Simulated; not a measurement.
The numbers below are computed, except where a source is named.
Task: Isoelectronic series with 3 electrons, all held in the configuration [He] 2s1, which need not be the ground one along the series. Level of theory: Dirac Kohn-Sham, PBE, spin-unpolarised, spherical densities, point nucleus (a radial shooting solver on a logarithmic mesh with Libxc functionals). Total energies (hartree) and orbital eigenvalues (eV):

| ion | E (hartree) | 2s1/2 | 1s1/2 |
|---|---|---|---|
| Li | -7.45220 | -2.8742 | -51.8544 |
| K16+ | -388.64843 | -1001.217 | -4397.157 |
| Co24+ | -800.36110 | -2170.494 | -9239.428 |
| Br32+ | -1365.07284 | -3805.988 | -15925.36 |
| Tc40+ | -2089.44309 | -5931.453 | -24531.81 |
| Sb48+ | -2982.57411 | -8579.629 | -35164.04 |
| Pr56+ | -4056.6429 | -11794.62 | -47962.93 |
| Ho64+ | -5327.8623 | -15635.50 | -63116.03 |
| Re72+ | -6817.9773 | -20182.00 | -80874.62 |
| Bi80+ | -8556.6808 | -25543.69 | -101581.4 |
| Pa88+ | -10585.7269 | -31875.61 | -125717.3 |
| Es96+ | -12966.4486 | -39407.09 | -153987.3 |
| Bh104+ | -15794.9180 | -48499.93 | -187492.0 |

Estimate the row of Mc112+.

Result: E (hartree) -19237.1649; 2s1/2 -59784.10; 1s1/2 -228126.8.

Timing: 14 timed runs behind this took 0.02 s of wall time each, on one thread (processor not recorded).
